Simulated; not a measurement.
System: C6H11 (charge -1, singlet). 
Coordinates optimised at B3LYP-D3(BJ)/def2-TZVP:
SMILES: C=C([CH2-])CCC
```xyz
17

C      2.6337     0.0026    -0.5250
C      1.1417     0.3149    -0.6315
C      0.2966    -0.3894     0.4361
C     -1.1920    -0.0733     0.3304
C     -1.6163     1.0409     1.0479
C     -1.9206    -0.9113    -0.5080
H      3.0307     0.3076     0.4488
H      3.2177     0.5152    -1.2967
H      2.8188    -1.0717    -0.6277
H      0.7676     0.0219    -1.6160
H      0.9781     1.3924    -0.5447
H      0.4512    -1.4715     0.3466
H      0.6668    -0.0947     1.4256
H     -2.6392     1.3994     0.9958
H     -0.9281     1.5928     1.6780
H     -1.4492    -1.7558    -0.9979
H     -2.9730    -0.7424    -0.7117
```
Charge -1, spin multiplicity 1.

Parts of the frozen-core correlation energy in STO-3G (hartree). Frozen orbitals: 6; correlated occupied orbitals by spin: 18 and 18; virtual: 17 and 17.

```
term                            value
-------------------------  ----------
reference (HF)             -230.57969
MP2 opposite-spin                   ?
MP2 same-spin                       ?
CCSD correlation             -0.40660
(T)                          -0.00681
T1 diagnostic                   0.011
largest doubles amplitude           ?
```

Problem. Complete the blanks.

Solution. 
- MP2 opposite-spin, value: -0.27587
- MP2 same-spin, value: -0.04248
- largest doubles amplitude, value: 0.139
